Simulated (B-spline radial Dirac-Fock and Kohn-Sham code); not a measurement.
## Elastic scattering of 118 keV positrons by atomic moscovium

The computed values come from a radial finite-basis atomic code: relativistic (Dirac) partial waves in the static field of the Dirac-Fock atom, without polarisation or absorption potentials.

The run's input, task.json:

```json
{"items": [{
  "Z": 115,
  "q": 0,
  "cfg": [[1, 0, 2], [2, 0, 2], [2, 1, 6], [3, 0, 2], [3, 1, 6], [3, 2, 10], [4, 0, 2], [4, 1, 6], [4, 2, 10], [4, 3, 14], [5, 0, 2], [5, 1, 6], [5, 2, 10], [5, 3, 14], [6, 0, 2], [6, 1, 6], [6, 2, 10], [7, 0, 2], [7, 1, 3]],
  "A": 290,
  "rrms": 6.1036,
  "do": "elastic",
  "energies": [[118000.0, 1]],
  "theta": [0, 10, 20, 30, 40, 50, 60, 70, 80, 90, 100, 110, 120, 130, 140, 150, 160, 170, 180]
}]}
```

Command: `python xray2_run.py task.json out`

```
θ (°)  dσ/dΩ (a₀²/sr)  Sherman function
    0            1220             0.000
   10           0.322             0.001
   20          0.0299             0.003
   30         0.00687             0.005
   40         0.00240             0.008
   50         0.00106             0.011
   60        0.000549             0.014
   70        0.000317             0.016
   80        0.000200             0.018
   90        0.000136             0.020
  100        9.76e-05             0.020
  110        7.41e-05             0.020
  120        5.88e-05             0.019
  130        4.87e-05             0.017
  140        4.19e-05             0.014
  150        3.73e-05             0.011
  160        3.44e-05             0.008
  170        3.28e-05             0.004
  180        3.23e-05             0.000
```

The total elastic cross section is 1.12 a₀², the first transport cross section 0.00464 a₀² and the second, weighted with (3/2) sin²θ, 0.0114 a₀². The mean deflection is ⟨1 − cos θ⟩ = 0.00413, and 0.037 % of the collisions scatter beyond 90°.
